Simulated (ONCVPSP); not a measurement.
How hard is this H ONCV potential?

hydrogen (H), optimised norm-conserving Vanderbilt (ONCV), made with ONCVPSP 4.0.1 (PBE, scalar-relativistic). Core none, reference 1s1. Waves: 1s: rc 0.85 bohr, ncon 4, nbas 7, qcut 6.4 1/bohr, 1 projector; p scattering state at 0.15 Ha: rc 0.80 bohr, ncon 5, nbas 10, qcut 11.9 1/bohr, 1 projector. Local part: polynomial inside 0.55 bohr (lpopt 4, dvloc0 1 Ha). Core correction: none.

Q: For each optimised wave give the share of its norm inside rc, the residual kinetic energy above qcut (Ha) and the cutoffs (Ha) for errors of 10, 1, 0.1 and 0.01 mHa per electron.

A:

| wave | norm inside rc | residual KE | 10 mHa | 1 mHa | 0.1 mHa | 0.01 mHa |
| --- | --- | --- | --- | --- | --- | --- |
| 1s | 0.222 | 1.1e-03 | 9.6 | 20.8 | 116.8 | 161.8 |
| p projector 1 | 0.003 | 7.9e-09 | 0.9 | 2.6 | 7.0 | 17.0 |

The occupied waves need 21 Ha and 117 Ha for 1 and 0.1 mHa. Rows with under 1 % of the norm inside rc give no meaningful cutoff.

The ONCVPSP run behind this took 1.2 s on one thread (processor not recorded).
